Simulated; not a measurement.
Consider the ligand exchange at a B–C bond: `CBC(N)[SiH3]` + `C[SiH2]N` → `CBN[SiH2]C` + `NC[SiH3]`.

Calculated with an electronic-structure code (gas phase, PBE0-D4/def2-TZVP geometries, no zero-point term in ΔE). CBS: MP2 limit from def2 TZ/QZ plus the TZ coupled-cluster correction, frozen cores. DFT in def2-TZVPP. B3LYP here is the variant with VWN-RPA as its local correlation; programs differ in this. HSE06 is defined as in plane-wave codes. Each species was taken in one conformer, which may not be the lowest.

Task: Is it downhill or uphill in electronic energy at CCSD(T)/CBS, and by how much? (Estimate.)

Result: The calculation gave: Downhill: ΔE = -113.4 kJ/mol.

Task: What do these levels give: BLYP-D4, B3LYP-D4, HSE06-D4, BHLYP-D4, ωB97X-V, r2SCAN, LC-ωPBE, RPA@PBE/def2-TZVPP, CCSD/def2-SVP, CCSD/def2-TZVPP, HF/def2-QZVPP, CCSD/CBS(def2)? (An estimate is asked.)

Result: the program gave: BLYP-D4 -113.9, B3LYP-D4 -115.4, HSE06-D4 -109.2, BHLYP-D4 -118.3, ωB97X-V -112.6, r2SCAN -109.3, LC-ωPBE -110.5, RPA@PBE/def2-TZVPP -117.7, CCSD/def2-SVP -130.6, CCSD/def2-TZVPP -116.6, HF/def2-QZVPP -125.2, CCSD/CBS(def2) -114.6 kJ/mol.

Task: What do rigid-rotor, harmonic-oscillator terms from PBE0-D4/def2-TZVP frequencies (298.15 K, 1 bar) make of the CCSD(T)/CBS value? (Estimate.)

Result: Computed: ΔZPE = +7.0 kJ/mol, ΔH = -108.4 kJ/mol, ΔS = -11 J/(mol·K), ΔG = -105.0 kJ/mol.

Largest T1 diagnostic among the species: 0.012.

At CCSD(T), def2-SVP lies −17.2 kJ/mol from the extrapolated value and def2-TZVPP −2.0 kJ/mol. Leaving LDA and LC-ωPBE aside and taking each functional with its dispersion term where it has one, the values, not all of them listed here, spread over 11.9 kJ/mol, from BHLYP-D4 to revPBE-D4. LDA lies +3.1 kJ/mol from PBE without D4.

Wall-clock times of runs on species here (10 to 15 atoms): BLYP-D4/def2-TZVPP single point (4 runs), 1.6 to 2.7 s each; PBE-D4/def2-TZVPP single point (4 runs), 2 to 3.1 s each; BHLYP-D4/def2-TZVPP single point (4 runs), 2 to 3.6 s each; B3LYP-D4/def2-TZVPP single point (4 runs), 3.2 to 6 s each; PBE0-D4/def2-TZVP relaxation (4 runs), 18 to 40 s each; CCSD(T)/def2-TZVPP single point (4 runs), 38 s to 16 min each. They ran on 2 to 4 threads of Arm Neoverse V2 (where recorded). Some hosts were shared, and the program was a development build.
